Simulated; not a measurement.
The numbers below are computed, except where a source is named.
Species: N III. Configuration: [He] 2s2 2p1 (the NIST ground configuration).

Code: a radial shooting solver on a logarithmic mesh with Libxc functionals. Model: scalar-relativistic Kohn-Sham, r2SCAN, spin-polarised, spherical densities, finite nucleus; open shells are filled with parallel spins first; meta-GGA in the generalised Kohn-Sham scheme; Fermi nuclear charge, rms radius 2.5582 fm.

Energy parts (Ry):
part                      energy
total                 -105.86257
kinetic                105.75510
electron-nucleus      -236.79635
Hartree                 36.69186
exchange-correlation   -11.51317

Orbitals (lengths in bohr, moments of r in powers of bohr; r(90%) holds 90 % of the orbital's charge):
| orbital | occ. | eigenvalue (Ry) | r(90%) |
|---|---|---|---|
| 1s up | 1 | -31.53391 | 0.410 |
| 1s down | 1 | -31.45778 | 0.409 |
| 2s up | 1 | -3.77203 | 1.81 |
| 2s down | 1 | -3.53823 | 1.85 |
| 2p up | 1 | -2.83590 | 1.86 |
| 2p down | 0 | -2.60227 | 1.92 |

The highest occupied level is 2p up at -38.584 eV. The spin density at the nucleus is 0.0276 e/bohr^3 (1s -0.3837, 2s 0.4114).

Timing: the run behind this took 0.13 s on one thread (processor not recorded).
